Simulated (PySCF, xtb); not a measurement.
Ga(H)2(Me)(NH3) (CH8GaN), SMILES N.[CH3][GaH2] (of its parts, which are bonded in the computed structure), neutral, multiplicity 1.

Harmonic wavenumbers (cm⁻¹) from GFN2-xTB (xtb 6.7.1) at its own minimum, in rising order: 93, 106, 118, 276, 278, 355, 377, 527, 530, 570, 648, 667, 753, 1216, 1313, 1457, 1470, 1487, 1488, 1656, 1722, 2912, 2914, 2940, 3350, 3366, 3368.

**Question.** What does PySCF 2.14.0 with B3LYP-D3(BJ)/def2-SVP give at its own minimum? (An estimate is asked for; the answer gives what the named calculation found.)

**Answer.** 93, 102, 131, 314, 356, 423, 490, 544, 663, 679, 742, 756, 761, 1175, 1218, 1437, 1442, 1624, 1625, 1867, 1882, 3013, 3100, 3102, 3465, 3587, 3588. Paired by order, the mean absolute difference is 96 cm⁻¹ and the zero-point energies are 51.4 and 54.6 kcal/mol.
